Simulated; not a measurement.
Reactions of CH$_{5}$GaOSi, SMILES `O=[CH][GaH][SiH3]`.

Computed with an electronic-structure code on PBE0-D4/def2-TZVP structures; ΔE is electronic, products minus reactants. CCSD(T)/CBS adds triple-zeta CCSD(T) − MP2 to the extrapolated MP2 energy (def2 sets, frozen cores). This one scheme is used for every species. Functionals use def2-TZVPP. For Ga, Ge outer-core shells are correlated without core-valence functions, which leaves a few kJ/mol of doubt a bond. Scalar relativity is left out up to krypton. Each species was taken in one conformer, which may not be the lowest. Close contacts that the SMILES don't draw, and that count in the energies: H···Al 1.92 Å in `[SiH3][CH]1[AlH][GeH2]1`.

| reaction | B2PLYP (kcal/mol) | HF/CBS(def2) (kcal/mol) | ωB97X-V (kcal/mol) |
| --- | --- | --- | --- |
| `O=[CH][GaH][SiH3]` + `C[CH]1[AlH][GeH2]1` → `[SiH3][CH]1[AlH][GeH2]1` + `[CH3][GaH][CH]=O` | -16.0 | -13.4 | -17.3 |
| `O=[CH][GaH][SiH3]` → `O=[CH][GaH2]` + `[SiH2]` | 60.4 | 55.0 | 63.5 |
| `O=[CH][GaH][SiH3]` + H₂S → `[SiH3][GaH][SH]` + `C=O` | -30.8 | -32.9 | -30.3 |
| `O=[CH][GaH][SiH3]` + `NC(F)[SiH3]` → `O=CNC(F)[SiH3]` + `[SiH3][GaH2]` | -14.0 | -16.8 | -15.3 |
| `O=[CH][GaH][SiH3]` + `[F][AlH][S][SiH3]` → `[SiH3][S][GaH][SiH3]` + `O=[CH][AlH][F]` | 1.7 | 1.4 | 2.0 |
| `O=[CH][GaH][SiH3]` + `B[SiH2]CN` → `N[CH2][GaH][SiH3]` + `B[SiH2]C=O` | 0.8 | 1.4 | 0.8 |
| `O=[CH][GaH][SiH3]` + `C=C(C)Cl` → `[SiH3][GaH][Cl]` + `C=C(C)C=O` | -53.4 | -59.1 | -52.9 |
| `O=[CH][GaH][SiH3]` + `NC(N)O` → `NC(O)N[SiH3]` + `O=[CH][GaH2]` | -6.1 | -9.6 | -6.5 |
| `O=[CH][GaH][SiH3]` + H₂ → `[SiH3][GaH2]` + `C=O` | -9.4 | -16.4 | -9.8 |
| `O=[CH][GaH][SiH3]` + `CC[NH][AlH2]` → `CC[N]([AlH2])[SiH3]` + `O=[CH][GaH2]` | -5.2 | -7.9 | -6.1 |

Question: Give the CCSD(T)/CBS values in the same order. (An estimate is asked.)

Answer: Computed: -18.7, 61.9, -31.1, -12.5, 1.6, 0.0, -52.6, -5.4, -8.4, -6.0 kcal/mol.

Largest T1 diagnostic: 0.017, for `O=[CH][GaH][SiH3]`.

Wall times of runs on species here (2 to 15 atoms): PBE0-D4/def2-TZVPP single point (26 runs), 0.05 to 5.5 s each on 2 to 4 threads; wB97X-V/def2-TZVPP single point (26 runs), 0.15 to 14 s each on 2 to 4 threads; CCSD(T)/def2-TZVPP single point (26 runs), 0.1 s to 19 min each on 2 to 4 threads, plus one NVIDIA H100 GPU for one of the runs; PBE0-D4/def2-TZVP vibrational analysis (22 runs), 0.15 s to 5.6 min each on 2 to 4 threads. They ran on various AMD EPYC, Arm Neoverse and Intel Xeon processors (where recorded). Some hosts and some GPUs were shared, and the program was a development build.
